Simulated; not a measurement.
`FCOCC(F)F` + NH₃ → `NCOCF` + difluoromethane  (substitution at a C–C bond)

Computed with an electronic-structure code on PBE0-D4/def2-TZVP structures; ΔE is electronic, products minus reactants. CCSD(T)/CBS is the MP2 limit (def2-TZVPP, def2-QZVPP) plus CCSD(T) − MP2 in def2-TZVPP, frozen cores. This one scheme is used for every species. DFT in def2-TZVPP. B3LYP here is the variant with VWN-RPA as its local correlation; programs differ in this. Each species was taken in one conformer, which may not be the lowest.

`FCOCC(F)F`:

Z-matrix (Å, degrees):
```
C
O 1 1.373
F 1 1.379 2 110.5
H 1 1.091 2 107.1 3 -117.3
H 1 1.095 2 112.5 3 119.3
C 2 1.411 1 115.3 3 -74.4
C 6 1.509 2 110.2 1 -100.2
H 6 1.092 2 108.1 1 141.3
H 6 1.094 2 112.2 1 21.9
F 7 1.355 6 109.1 2 -174.2
F 7 1.359 6 110.3 2 67.8
H 7 1.094 6 113.0 2 -52.9
```

NH₃:

Z-matrix (Å, degrees):
```
N
H 1 1.013
H 1 1.013 2 107.1
H 1 1.013 2 107.1 3 -114.5
```

`NCOCF`:

```xyz
11

N     1.454   -0.382    1.280
C     0.171   -0.270    0.704
O     0.237    0.183   -0.661
C    -0.973    0.473   -1.212
F    -1.701   -0.679   -1.467
H     1.954    0.496    1.257
H     2.013   -1.085    0.815
H    -0.328   -1.242    0.728
H    -0.432    0.452    1.270
H    -0.798    0.969   -2.168
H    -1.597    1.086   -0.546
```

`FCF`:

```xyz
5

F     0.975   -0.421    0.766
C    -0.058   -0.042   -0.019
F     0.143    1.236   -0.409
H    -0.080   -0.682   -0.905
H    -0.980   -0.091    0.567
```

| level | ΔE (kcal/mol) |
| --- | --- |
| B3LYP-D4 | 5.2 |
| MP2/def2-QZVPP | 6.3 |

(1) What does CCSD(T)/CBS give? (Best estimate.)

Largest T1 diagnostic among the species: 0.012.

Answers

(1) The program gave: +6.8 kcal/mol. The listed levels differ from it by -1.6, -0.5 kcal/mol.

In def2-TZVPP, CCSD(T) changes the Hartree–Fock value by +1.5 kcal/mol (the triples alone add +0.1 kcal/mol) and MP2 changes it by +1.3 kcal/mol. The D4 term adds +0.8 kcal/mol with B3LYP and +0.5 kcal/mol with PBE0; it sums over pairs of atoms, weighted by their polarisabilities, and B3LYP, whose exchange is more repulsive, gets the larger term.

CCSD(T)/CBS has its own doubt, a few kJ/mol and more with outer-core shells, so smaller differences from it don't rank the levels.

Wall times of runs on species here (4 to 12 atoms): PBE0-D4/def2-TZVPP single point (4 runs), 0.45 to 1.8 s each on 2 to 4 threads, plus one NVIDIA H100 GPU for one of the runs; CCSD(T)/def2-TZVPP single point (4 runs), 1.6 to 70 s each on 2 to 4 threads, plus one NVIDIA H100 GPU for one of the runs; MP2/def2-QZVPP single point (2 runs), 3.5 to 14 s each on 2 to 4 threads, plus one NVIDIA H100 GPU for one of the runs; CCSD(T)/def2-QZVPP single point (2 runs), 10 to 17 s each on 2 threads. They ran on AMD EPYC 7R13 or Intel Xeon at 2.6 GHz (where recorded). Some hosts and some GPUs were shared with other jobs. The program was a development build.
